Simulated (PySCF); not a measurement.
Levels of Th³⁺ from EOM-EA-GCCSD

Reference: closed-shell Th⁴⁺, [Rn]; one electron is added. Calculated with PySCF 2.14, two-component X2C-1e with screened spin-orbit coupling, dyall-v2z with one added diffuse shell each of s, p, d, f, g type (27s24p18d12f3g, 300 functions); frozen [Xe] 4f14; the 212 highest virtual spinors dropped; of the others 108 kept and the rest restored at second order. No Breit or QED terms. Binding energies in eV.

```tsv
level	Koopmans	second order	EOM-CCSD
6d3/2	26.302	27.592	27.436
6d5/2	25.752	26.857	26.746
5f5/2	25.665	28.339	27.901
5f7/2	25.197	27.738	27.341
7s1/2	24.783	25.941	25.770
7p1/2	20.330	21.144	21.049
7p3/2	18.973	19.622	19.543
```

Electric-dipole lines between these computed levels:

| lower | upper | ΔE (eV) | vacuum wavelength (nm) |
| --- | --- | --- | --- |
| 6d3/2 | 7p1/2 | 6.387 | 194.1 |
| 6d3/2 | 7p3/2 | 7.893 | 157.1 |
| 6d5/2 | 7p3/2 | 7.204 | 172.1 |
| 5f5/2 | 6d3/2 | 0.466 | 2662 |
| 5f5/2 | 6d5/2 | 1.155 | 1073 |
| 5f7/2 | 6d5/2 | 0.594 | 2086 |
| 7s1/2 | 7p1/2 | 4.721 | 262.6 |
| 7s1/2 | 7p3/2 | 6.227 | 199.1 |

For comparison, the ionisation energy of Th³⁺ is 28.648 ± 0.025 eV (measured; NIST Atomic Spectra Database, ionization energies).

The highest levels are limited by the diffuse functions of the basis.

The PySCF run behind this took 55 s of wall time on 8 threads of Intel Xeon Platinum 8259CL. The host was shared, so the time is rough. Work shared with other runs, such as the integrals, isn't counted.
